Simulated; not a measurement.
Reactions of CH₆AlBS (`[BH2][AlH][S]C`).

Isolated molecules relaxed with PBE0-D4/def2-TZVP; ΔE leaves out vibrations. CCSD(T)/CBS adds triple-zeta CCSD(T) − MP2 to the extrapolated MP2 energy (def2 sets, frozen cores). This one scheme is used for every species, atoms too. Functionals use def2-TZVPP. Open shells (•) are unrestricted, without spin–orbit coupling. Spin–orbit coupling would lower the free atoms: a little for Al, B, C, S. Elements past krypton have def2 core potentials. Bonds to I are less sure, by a few kJ/mol each and by 10 to 20 or more in all where they break to atoms, as the def2 sets lack core-valence functions. One conformer a species, not always the lowest.

```
                                                          reaction  ωB97X-V (kJ/mol)  PBE0-D4 (kJ/mol)
                    `[BH2][AlH][S]C` + HCl → `C[S][AlH][Cl]` + BH₃              -190              -183
      `[BH2][AlH][S]C` + `O[SiH3]` → `[BH2][AlH][O][SiH3]` + CH₃SH               -51               -39
                    `[BH2][AlH][S]C` + H₂O → `C[S][AlH][OH]` + BH₃              -163              -150
                `[BH2][AlH][S]C` + CH₄ → `[BH2][AlH][CH3]` + CH₃SH               120               124
            `[BH2][AlH][S]C` + `C=CNC` → `BN(C)C=C` + `C[S][AlH2]`              -186              -185
                      `[BH2][AlH][S]C` → Al• + B• + C• + 6 H• + S•              3220              3203
                  `[BH2][AlH][S]C` + `CCI` → `BCCI` + `C[S][AlH2]`               -32               -29
`[BH2][AlH][S]C` + `C[Si](O)(O)O` → `BO[Si](C)(O)O` + `C[S][AlH2]`              -168              -162
               `[BH2][AlH][S]C` + CH₃OH → `[BH2][AlH][O]C` + CH₃SH               -24               -12
                `[BH2][AlH][S]C` + `BO` → `B[O][AlH][BH2]` + CH₃SH               -27               -15
```

Task: Give the CCSD(T)/CBS values in the same order. (An estimate is asked.)

Result: Computed: -191, -48, -161, 124, -193, 3197, -30, -166, -19, -24 kJ/mol.

Largest T1 diagnostic: 0.018, for Al•.

Wall-clock times of runs on species here (2 to 13 atoms): PBE0-D4/def2-TZVPP single point (22 runs), 0.2 to 4.7 s each on 2 to 4 threads, plus one NVIDIA H100 GPU for one of the runs; PBE0-D4/def2-TZVP vibrational analysis (20 runs), 0.8 s to 3.2 min each on 2 to 4 threads. They ran on various AMD EPYC, Arm Neoverse and Intel Xeon processors (where recorded). Some hosts and some GPUs were shared, so the times are rough. The program was a development build.
